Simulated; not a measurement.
Reaction (substitution at a C–B bond): `CBCBO` + H₂Se → `CBC[SeH]` + `BO`

Calculated with an electronic-structure code (gas phase, PBE0-D4/def2-TZVP geometries, no zero-point term in ΔE). CCSD(T)/CBS is the MP2 limit (def2-TZVPP, def2-QZVPP) plus CCSD(T) − MP2 in def2-TZVPP, frozen cores. This one scheme is used for every species. Functionals use def2-TZVPP. For Se outer-core shells are correlated without core-valence functions, which leaves a few kJ/mol of doubt a bond. Scalar relativity is left out up to krypton. One conformer a species, not always the lowest. Close contacts that the SMILES don't draw, and that count in the energies: Se···B 2.35 Å in `CBC[SeH]`.

CCSD(T)/CBS gives +0.42 eV.

**Question.** Another level gave +0.48 eV. Which?
A. SCS-MP2/def2-TZVPP
B. r2SCAN-D4/def2-TZVPP
C. PBE-D4/def2-TZVPP
D. HF/def2-TZVPP

**Answer.** B. r2SCAN-D4 0.48, SCS-MP2/def2-TZVPP 0.36, PBE-D4 0.40, HF/def2-TZVPP 0.64 eV.

Largest T1 diagnostic among the species: 0.014.

In def2-TZVPP, CCSD(T) changes the Hartree–Fock value by −0.24 eV (the triples alone add −0.05 eV) and MP2 changes it by −0.31 eV. The D4 term adds −0.05 eV with B3LYP and −0.02 eV with PBE0; it sums over pairs of atoms, weighted by their polarisabilities, and B3LYP, whose exchange is more repulsive, gets the larger term. From PBE to PBE0 (25 % exact exchange), in def2-TZVPP and without D4, ΔE moves by +0.04 eV.

B3LYP here is the variant with VWN-RPA as its local correlation; programs differ in this.

CCSD(T)/CBS has its own doubt, a few kJ/mol and more with outer-core shells, so smaller differences from it don't rank the levels.

Wall-clock times of runs on species here (3 to 13 atoms): PBE-D4/def2-TZVPP single point (4 runs), 0.75 to 2.7 s each on 2 to 4 threads; r2SCAN-D4/def2-TZVPP single point (4 runs), 1.3 to 4.9 s each on 2 to 4 threads; CCSD(T)/def2-QZVPP single point (2 runs), 7.5 to 37 s each on 2 threads; CCSD(T)/def2-TZVPP single point (4 runs), 1.4 s to 3 min each on 2 to 4 threads. They ran on various AMD EPYC and Arm Neoverse processors (where recorded). Some hosts were shared with other jobs. The program was a development build.
